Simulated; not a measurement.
Reaction (hydrogenolysis of a C–Ga bond): `[GaH2][CH]1C[CH2][GeH2]1` + H₂ → `C1[CH2][GeH2][CH2]1` + `[GaH3]`

Gas-phase electronic energies from the program, PBE0-D4/def2-TZVP geometries. CCSD(T)/CBS adds triple-zeta CCSD(T) − MP2 to the extrapolated MP2 energy (def2 sets, frozen cores). This one scheme is used for every species. DFT in def2-TZVPP. B3LYP here is the variant with VWN-RPA as its local correlation; programs differ in this. For Ga, Ge outer-core shells are correlated without core-valence functions, which leaves a few kJ/mol of doubt a bond. Scalar relativity is left out up to krypton.

```tsv
level	ΔE (kJ/mol)	difference from CCSD(T)/CBS
r2SCAN-D4	-16.0	-8.5
B3LYP-D4	-18.7	-11.2
ωB97M-V	-21.5	-14.0
B2PLYP	-23.9	-16.4
PBE	-22.2	-14.7
r2SCAN	-18.4	-10.9
B3LYP	-34.2	-26.7
HF/def2-TZVPP	-53.8	-46.3
MP2/def2-TZVPP	-3.9	3.6
SCS-MP2/def2-TZVPP	-14.0	-6.5
CCSD/def2-TZVPP	-21.3	-13.8
CCSD(T)/def2-TZVPP	-14.0	-6.5
MP2/def2-QZVPP	-0.6	6.9
SCS-MP2/def2-QZVPP	-11.5	-4.0
MP2/CBS(def2)	2.5	10.0
CCSD/CBS(def2)	-14.9	-7.4
CCSD(T)/CBS	-7.5	0
```

Largest T1 diagnostic among the species: 0.013.

From PBE to PBE0 (25 % exact exchange), in def2-TZVPP and without D4, ΔE moves by −4.6 kJ/mol. In def2-TZVPP, CCSD(T) changes the Hartree–Fock value by +39.9 kJ/mol (the triples alone add +7.3 kJ/mol) and MP2 changes it by +49.9 kJ/mol. The D4 term adds +15.5 kJ/mol with B3LYP and +8.5 kJ/mol with PBE0; it sums over pairs of atoms, weighted by their polarisabilities, and B3LYP, whose exchange is more repulsive, gets the larger term.

CCSD(T)/CBS has its own doubt, a few kJ/mol and more with outer-core shells, so smaller differences from it don't rank the levels.

Wall times of runs on species here (2 to 14 atoms): PBE0-D4/def2-TZVPP single point (4 runs), 0.05 to 3.6 s each on 2 to 4 threads, plus one NVIDIA H100 GPU for one of the runs; MP2/def2-QZVPP single point (2 runs), 5.5 to 32 s each on 2 to 4 threads, plus one NVIDIA H100 GPU for one of the runs. They ran on AMD EPYC 7R13 or Arm Neoverse V1 (where recorded). Some hosts and some GPUs were shared, and the program was a development build.
